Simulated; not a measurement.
The hassium ion Hs2+, configuration [Rn] 5f14 6d(up 3, down 2) 7s(up 0.5, down 0.5) (fractional occupations, a model configuration).

All-electron calculation, scalar-relativistic Kohn-Sham, SCAN, spin-polarised, spherical densities, finite nucleus; meta-GGA in the generalised Kohn-Sham scheme; Fermi nuclear charge, rms radius 5.97 fm (estimated from 0.836 A^(1/3) + 0.57 fm). Program: a radial shooting solver on a logarithmic mesh with Libxc functionals.

Energy parts (hartree):
| part | energy |
|---|---|
| total | -42530.4078 |
| kinetic | 54628.0882 |
| electron-nucleus | -111783.0408 |
| Hartree | 15261.4169 |
| exchange-correlation | -636.8721 |

Orbitals (lengths in bohr, moments of r in powers of bohr; r(max) is where P^2 peaks; r(90%) holds 90 % of the orbital's charge):
| orbital | occ. | eigenvalue (hartree) | r(90%) | r(max) |
|---|---|---|---|---|
| 1s up | 1 | -6405.904 | 0.0199 | 0.005801 |
| 1s down | 1 | -6405.904 | 0.0199 | 0.005801 |
| 2s up | 1 | -1283.103 | 0.0696 | 0.03680 |
| 2s down | 1 | -1283.102 | 0.0696 | 0.03680 |
| 2p up | 3 | -988.5686 | 0.0717 | 0.03346 |
| 2p down | 3 | -988.5678 | 0.0717 | 0.03346 |
| 3s up | 1 | -341.3604 | 0.169 | 0.1059 |
| 3s down | 1 | -341.3601 | 0.169 | 0.1059 |
| 3p up | 3 | -262.1307 | 0.185 | 0.1132 |
| 3p down | 3 | -262.1303 | 0.185 | 0.1132 |
| 3d up | 5 | -210.0441 | 0.175 | 0.09365 |
| 3d down | 5 | -210.0434 | 0.175 | 0.09365 |
| 4s up | 1 | -96.13580 | 0.350 | 0.2348 |
| 4s down | 1 | -96.13461 | 0.350 | 0.2348 |
| 4p up | 3 | -70.41280 | 0.391 | 0.2594 |
| 4p down | 3 | -70.41194 | 0.391 | 0.2594 |
| 4d up | 5 | -50.48098 | 0.413 | 0.2621 |
| 4d down | 5 | -50.47991 | 0.413 | 0.2621 |
| 4f up | 7 | -31.45658 | 0.408 | 0.2222 |
| 4f down | 7 | -31.45545 | 0.408 | 0.2222 |
| 5s up | 1 | -24.38776 | 0.686 | 0.4710 |
| 5s down | 1 | -24.38430 | 0.686 | 0.4709 |
| 5p up | 3 | -15.97227 | 0.791 | 0.5351 |
| 5p down | 3 | -15.96996 | 0.791 | 0.5352 |
| 5d up | 5 | -8.83919 | 0.917 | 0.5897 |
| 5d down | 5 | -8.83719 | 0.916 | 0.5898 |
| 5f up | 7 | -2.30493 | 1.22 | 0.6679 |
| 5f down | 7 | -2.29955 | 1.22 | 0.6677 |
| 6s up | 1 | -4.53100 | 1.45 | 0.9565 |
| 6s down | 1 | -4.51988 | 1.45 | 0.9562 |
| 6p up | 3 | -2.44698 | 1.86 | 1.162 |
| 6p down | 3 | -2.43350 | 1.86 | 1.161 |
| 6d up | 3 | -0.86826 | 2.81 | 1.561 |
| 6d down | 2 | -0.84863 | 2.81 | 1.559 |
| 7s up | 0.5 | -0.90218 | 3.50 | 2.208 |
| 7s down | 0.5 | -0.87861 | 3.52 | 2.204 |

The highest occupied level is 6d down at -23.092 eV. The electron density at the nucleus is 2.819e+07 e/bohr^3 (large components only).

Cost: the calculation behind this took 0.41 s of wall time on one thread (processor not recorded).
